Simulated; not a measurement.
Reactions of CH₈AlBGe, SMILES `B[CH2][AlH][GeH3]`.

Computed with an electronic-structure code on PBE0-D4/def2-TZVP structures; ΔE is electronic, products minus reactants. CBS: MP2 limit from def2 TZ/QZ plus the TZ coupled-cluster correction, frozen cores. This one scheme is used for every species. Functionals use def2-TZVPP. For Br, Ge outer-core shells are correlated without core-valence functions, which leaves a few kJ/mol of doubt a bond. Scalar relativity is left out up to krypton. One conformer a species, not always the lowest.

```tsv
reaction	CCSD(T)/CBS(def2) (kJ/mol)
`B[CH2][AlH][GeH3]` + `C=C(O)Br` → `C=[C]([GeH3])Br` + `B[CH2][AlH][OH]`	-178
`B[CH2][AlH][GeH3]` + H₂O → `B[CH2][AlH][OH]` + GeH₄	-112
`B[CH2][AlH][GeH3]` + `FBO[SiH3]` → `B[SiH2]OBF` + `[CH3][AlH][GeH3]`	66
`B[CH2][AlH][GeH3]` + `C=N` → `BCN=C` + `[AlH2][GeH3]`	?
`B[CH2][AlH][GeH3]` + `N[SiH3]` → `[SiH3][NH][GeH3]` + `B[CH2][AlH2]`	23
`B[CH2][AlH][GeH3]` + `C1=C[SiH2]O1` → `BC1=C[SiH2]O1` + `[CH3][AlH][GeH3]`	20
`B[CH2][AlH][GeH3]` + `CF` → `F[CH2][AlH][GeH3]` + `BC`	?
`B[CH2][AlH][GeH3]` + H₂ → `[CH3][AlH][GeH3]` + BH₃	?
`B[CH2][AlH][GeH3]` + CH₄ → `B[CH2][AlH][CH3]` + GeH₄	34
`B[CH2][AlH][GeH3]` + H₂ → `B[CH2][AlH2]` + GeH₄	13
```

Q: Fill in the missing values. (An estimate is asked.)

A: Computed: `B[CH2][AlH][GeH3]` + `C=N` → `BCN=C` + `[AlH2][GeH3]`: +102.1 kJ/mol; `B[CH2][AlH][GeH3]` + `CF` → `F[CH2][AlH][GeH3]` + `BC`: +62.0 kJ/mol; `B[CH2][AlH][GeH3]` + H₂ → `[CH3][AlH][GeH3]` + BH₃: +28.6 kJ/mol.

Largest T1 diagnostic: 0.014, for `C1=C[SiH2]O1`.

Wall-clock times of runs on species here (2 to 12 atoms): PBE0-D4/def2-TZVPP single point (24 runs), 0.05 to 3.7 s each; PBE0-D4/def2-TZVP vibrational analysis (21 runs), 0.15 s to 2.2 min each. They ran on 2 to 4 threads of various AMD EPYC and Arm Neoverse processors (where recorded). Some hosts were shared, so the times are rough. The program was a development build.
